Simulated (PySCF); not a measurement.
Isomers of C7H14O2, mass 130.099 u with the commonest isotopes. Theory: PySCF 2.14.0, PBE0-D3(BJ)/def2-SVP geometry optimisation, gas phase. One conformer each, none proved a minimum here; rigid rotors.

Question: Order these by rotational constant B, smallest first.
A. `[CH3:1][CH2:2][CH2:3][CH2:4][O:5][C:6](=[O:7])[CH2:8][CH3:9]` with C1–C2–C3–C4 179°, C2–C3–C4–O5 -178°, C3–C4–O5–C6 -84°, C4–O5–C6–O7 0°, O5–C6–C8–C9 -178° (butyl propanoate)
B. `[CH3:1][O:2][C:3](=[O:4])[CH2:5][C:6]([CH3:7])([CH3:8])[CH3:9]` with C1–O2–C3–O4 -1°, O2–C3–C5–C6 -104° (methyl tert-butylacetate)
C. `[CH3:1][CH2:2][C@H:3]([CH3:4])[CH2:5][C:6](=[O:7])[O:8][CH3:9]` with C1–C2–C3–C4 -172°, C2–C3–C5–C6 -170°, C3–C5–C6–O7 22°, C5–C6–O8–C9 -177° (methyl 3-methylvalerate)

Answer: A (598.0 MHz), C (780.7 MHz), B (977.2 MHz).

Question: Order these by rotational constant C, smallest first.
A. `[CH3:1][O:2][C:3](=[O:4])[CH2:5][C:6]([CH3:7])([CH3:8])[CH3:9]` with C1–O2–C3–O4 -1°, O2–C3–C5–C6 -104° (methyl tert-butylacetate)
B. `[CH3:1][CH2:2][C@H:3]([CH3:4])[CH2:5][C:6](=[O:7])[O:8][CH3:9]` with C1–C2–C3–C4 -172°, C2–C3–C5–C6 -170°, C3–C5–C6–O7 22°, C5–C6–O8–C9 -177° (methyl 3-methylvalerate)
C. `[CH3:1][CH2:2][CH2:3][CH2:4][O:5][C:6](=[O:7])[CH2:8][CH3:9]` with C1–C2–C3–C4 179°, C2–C3–C4–O5 -178°, C3–C4–O5–C6 -84°, C4–O5–C6–O7 0°, O5–C6–C8–C9 -178° (butyl propanoate)

Answer: C (572.9 MHz), B (705.1 MHz), A (904.8 MHz).

Question: Order these by out-of-plane moment Σ m c² = (Ia + Ib − Ic)/2, largest first.
A. `[CH3:1][CH2:2][CH2:3][CH2:4][O:5][C:6](=[O:7])[CH2:8][CH3:9]` with C1–C2–C3–C4 179°, C2–C3–C4–O5 -178°, C3–C4–O5–C6 -84°, C4–O5–C6–O7 0°, O5–C6–C8–C9 -178° (butyl propanoate)
B. `[CH3:1][O:2][C:3](=[O:4])[CH2:5][C:6]([CH3:7])([CH3:8])[CH3:9]` with C1–O2–C3–O4 -1°, O2–C3–C5–C6 -104°
C. `[CH3:1][CH2:2][C@H:3]([CH3:4])[CH2:5][C:6](=[O:7])[O:8][CH3:9]` with C1–C2–C3–C4 -172°, C2–C3–C5–C6 -170°, C3–C5–C6–O7 22°, C5–C6–O8–C9 -177°

Answer: B (64.06 u·Å²), C (45.51 u·Å²), A (38.77 u·Å²).

```
            SMILES  point group  Ia (u·Å²)  Ib (u·Å²)  Ic (u·Å²)      κ  μa (D)  μb (D)  μc (D)
      CCCCOC(=O)CC           C1     114.64     845.09     882.19  -0.99    0.39    1.24    0.91
CC[C@H](C)CC(=O)OC           C1     160.47     647.32     716.76  -0.94    0.21    0.94    1.18
  COC(=O)CC(C)(C)C           C1     169.48     517.17     558.53  -0.93    0.00    1.64    0.13
```

Timing: 3 timed runs behind this (PBE0-D3(BJ)/def2-SVP geometry optimisation; inputs of 23 atoms) took 1.9 to 6.5 min of wall time each, on one thread of AMD EPYC 9R45 (where recorded). Some hosts were shared with other jobs, which can slow a run.
